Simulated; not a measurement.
The numbers below are computed, except where a source is named.
Fr+, 86 electrons, occupied as [Rn] (the NIST ground configuration).

Level of theory: scalar-relativistic Kohn-Sham, SCAN, spin-polarised, spherical densities, finite nucleus; meta-GGA in the generalised Kohn-Sham scheme; Fermi nuclear charge, rms radius 5.6951 fm (a radial shooting solver on a logarithmic mesh with Libxc functionals).

Energy parts (eV):
total: -659930.32
kinetic: 759169.90
electron-nucleus: -1656640.83
Hartree: 249222.87
exchange-correlation: -11682.26

Orbitals (lengths in bohr, moments of r in powers of bohr; <r^-3> diverges for s and p1/2; r(90%) holds 90 % of the orbital's charge):
| orbital | occ. | eigenvalue (eV) | <r^-3> | r(90%) | <r^2> |
|---|---|---|---|---|---|
| 1s | 2 | -101429.0 | - | 0.0273 | 0.0003057 |
| 2s | 2 | -18593.61 | - | 0.0969 | 0.004596 |
| 2p | 6 | -15719.81 | 37610 | 0.0934 | 0.004005 |
| 3s | 2 | -4605.390 | - | 0.235 | 0.02944 |
| 3p | 6 | -3791.524 | 8934 | 0.244 | 0.03100 |
| 3d | 10 | -3020.997 | 1038 | 0.230 | 0.02578 |
| 4s | 2 | -1125.824 | - | 0.500 | 0.1381 |
| 4p | 6 | -858.3168 | 2272 | 0.542 | 0.1594 |
| 4d | 10 | -566.8853 | 237.9 | 0.580 | 0.1763 |
| 4f | 14 | -251.7648 | 51.05 | 0.622 | 0.1864 |
| 5s | 2 | -230.3992 | - | 1.06 | 0.6310 |
| 5p | 6 | -151.6089 | 480.7 | 1.21 | 0.8070 |
| 5d | 10 | -63.8873 | 38.33 | 1.52 | 1.222 |
| 6s | 2 | -34.4167 | - | 2.55 | 3.537 |
| 6p | 6 | -17.8387 | 61.45 | 3.25 | 5.597 |

The highest occupied level is 6p at -17.839 eV. The density falls to 0.001 e/bohr^3 at r = 4.18 bohr. The electron density at the nucleus is 4.457e+06 e/bohr^3 (large components only).

The run behind this took 0.43 s of wall time on one thread (processor not recorded).
